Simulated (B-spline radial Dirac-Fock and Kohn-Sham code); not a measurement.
# Auger decay of the 4d3/2 hole in Bk²⁺

System: berkelium as Bk²⁺, configuration 1s2 2s2 2p6 3s2 3p6 3d10 4s2 4p6 4d10 4f14 5s2 5p6 5d10 5f9 6s2 6p6, inside a Watson sphere of charge -2 and radius 1.8 Å (a model of the Madelung potential; inside it an electron's potential energy is raised by 16.0 eV).

Calculated with a radial B-spline solver, using a relativistic independent-particle model: LDA orbitals of the hole state, radiative multipoles to third order, Auger rates from the Coulomb interaction with a continuum orbital, Dirac-Fock energies. Kinetic energies are configuration averages from the vacuum level; the two-hole energies are estimated from single-hole states.

```csv
transition,kinetic energy (eV),width (meV),share (%)
N4-N6O1,14.23,844,12.4
N4-N6O2,92.10,753,11.1
N4-N6O3,171.4,859,12.6
N4-N6O4,288.2,856,12.6
N4-N6O5,300.0,890,13.1
N4-N7O4,302.8,907,13.3
N4-N6P1,371.2,159,2.3
N4-N6P2,396.7,121,1.8
N4-O3O4,552.4,119,1.7
N4-O4O5,679.4,152,2.2
```

Coster-Kronig rates are the weakest part of this model and often come out 1.5 to 2.5 times too large. The listed channels hold 83 % of the non-radiative rate. Summed by principal shells, of 6.81 eV in all: NNO 81.8 %, NOO 10.8 %, NNP 6.6 %, NOP 0.8 %.
